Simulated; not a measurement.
The numbers below are computed, except where a source is named.
Fl, 114 electrons, occupied as [Rn] 5f12 6d10 7s2 7p4 (a chosen configuration; the ground configuration is not known).

Level of theory: non-relativistic Kohn-Sham, PBE, spin-polarised, spherical densities, point nucleus; open shells are filled with parallel spins first (spin-orbit coupling, left out, can overturn this in heavy ions); relativity is left out, which matters for an element this heavy (a radial shooting solver on a logarithmic mesh with Libxc functionals).

Energy parts (Ry):
| part | energy |
|---|---|
| total | -85374.1899 |
| kinetic | 85360.6138 |
| electron-nucleus | -202017.7643 |
| Hartree | 32513.7994 |
| exchange-correlation | -1230.8387 |

Orbitals (lengths in bohr, moments of r in powers of bohr; <r^-3> diverges for s and p1/2; r(max) is where P^2 peaks):
1s up: occ. 1; eigenvalue (Ry) -11526.84; r(max) 0.008801; <r> 0.01325
1s down: occ. 1; eigenvalue (Ry) -11526.84; r(max) 0.008801; <r> 0.01325
2s up: occ. 1; eigenvalue (Ry) -2091.136; r(max) 0.04735; <r> 0.05501
2s down: occ. 1; eigenvalue (Ry) -2091.129; r(max) 0.04735; <r> 0.05501
2p up: occ. 3; eigenvalue (Ry) -2037.320; r(max) 0.03655; <r^-3> 54910; <r> 0.04628
2p down: occ. 3; eigenvalue (Ry) -2037.315; r(max) 0.03655; <r^-3> 54910; <r> 0.04628
3s up: occ. 1; eigenvalue (Ry) -569.2096; r(max) 0.1263; <r> 0.1348
3s down: occ. 1; eigenvalue (Ry) -569.1466; r(max) 0.1263; <r> 0.1348
3p up: occ. 3; eigenvalue (Ry) -541.6300; r(max) 0.1179; <r^-3> 13000; <r> 0.1272
3p down: occ. 3; eigenvalue (Ry) -541.5710; r(max) 0.1178; <r^-3> 13000; <r> 0.1272
3d up: occ. 5; eigenvalue (Ry) -490.0511; r(max) 0.09106; <r^-3> 2419; <r> 0.1093
3d down: occ. 5; eigenvalue (Ry) -490.0060; r(max) 0.09106; <r^-3> 2419; <r> 0.1093
4s up: occ. 1; eigenvalue (Ry) -164.3283; r(max) 0.2681; <r> 0.2773
4s down: occ. 1; eigenvalue (Ry) -164.3011; r(max) 0.2681; <r> 0.2772
4p up: occ. 3; eigenvalue (Ry) -150.6560; r(max) 0.2634; <r^-3> 3719; <r> 0.2740
4p down: occ. 3; eigenvalue (Ry) -150.6280; r(max) 0.2634; <r^-3> 3719; <r> 0.2739
4d up: occ. 5; eigenvalue (Ry) -124.9320; r(max) 0.2492; <r^-3> 653.3; <r> 0.2647
4d down: occ. 5; eigenvalue (Ry) -124.9010; r(max) 0.2492; <r^-3> 653.3; <r> 0.2647
4f up: occ. 7; eigenvalue (Ry) -88.66478; r(max) 0.2036; <r^-3> 186.9; <r> 0.2429
4f down: occ. 7; eigenvalue (Ry) -88.61785; r(max) 0.2036; <r^-3> 186.9; <r> 0.2429
5s up: occ. 1; eigenvalue (Ry) -42.84820; r(max) 0.5212; <r> 0.5366
5s down: occ. 1; eigenvalue (Ry) -42.69863; r(max) 0.5211; <r> 0.5365
5p up: occ. 3; eigenvalue (Ry) -36.76793; r(max) 0.5281; <r^-3> 1077; <r> 0.5476
5p down: occ. 3; eigenvalue (Ry) -36.61827; r(max) 0.5279; <r^-3> 1077; <r> 0.5476
5d up: occ. 5; eigenvalue (Ry) -25.66279; r(max) 0.5419; <r^-3> 171.8; <r> 0.5728
5d down: occ. 5; eigenvalue (Ry) -25.51394; r(max) 0.5417; <r^-3> 171.8; <r> 0.5729
5f up: occ. 7; eigenvalue (Ry) -11.25688; r(max) 0.5672; <r^-3> 39.16; <r> 0.6330
5f down: occ. 5; eigenvalue (Ry) -11.11425; r(max) 0.5671; <r^-3> 39.10; <r> 0.6338
6s up: occ. 1; eigenvalue (Ry) -8.20073; r(max) 1.021; <r> 1.081
6s down: occ. 1; eigenvalue (Ry) -8.14985; r(max) 1.023; <r> 1.083
6p up: occ. 3; eigenvalue (Ry) -6.02768; r(max) 1.074; <r^-3> 241.0; <r> 1.154
6p down: occ. 3; eigenvalue (Ry) -5.98530; r(max) 1.076; <r^-3> 239.0; <r> 1.156
6d up: occ. 5; eigenvalue (Ry) -2.46772; r(max) 1.221; <r^-3> 28.81; <r> 1.383
6d down: occ. 5; eigenvalue (Ry) -2.43572; r(max) 1.224; <r^-3> 28.70; <r> 1.382
7s up: occ. 1; eigenvalue (Ry) -0.88371; r(max) 2.314; <r> 2.621
7s down: occ. 1; eigenvalue (Ry) -0.80574; r(max) 2.296; <r> 2.618
7p up: occ. 3; eigenvalue (Ry) -0.43205; r(max) 2.685; <r^-3> 24.52; <r> 3.154
7p down: occ. 1; eigenvalue (Ry) -0.35341; r(max) 2.679; <r^-3> 24.13; <r> 3.214

The highest occupied level is 7p down at -4.808 eV. The density falls to 0.001 e/bohr^3 at r = 5.08 bohr. Spin moment in Bohr magnetons: 4. Virial ratio -V/T = 2.00016. Summed over all electrons, <r^2> = 108.8 bohr^2, which gives a Langevin (diamagnetic) susceptibility term of -86.1 x 10^-6 cm^3/mol. The spin density at the nucleus is -0.819 e/bohr^3 (1s -0.063, 2s -0.499, 3s -0.521, 4s -0.784, 5s -0.321, 6s 2.291, 7s -0.922). The electron density at the nucleus is 1.077e+06 e/bohr^3.

Time and hardware: the run behind this needed 0.39 s of wall time on one thread (processor not recorded).
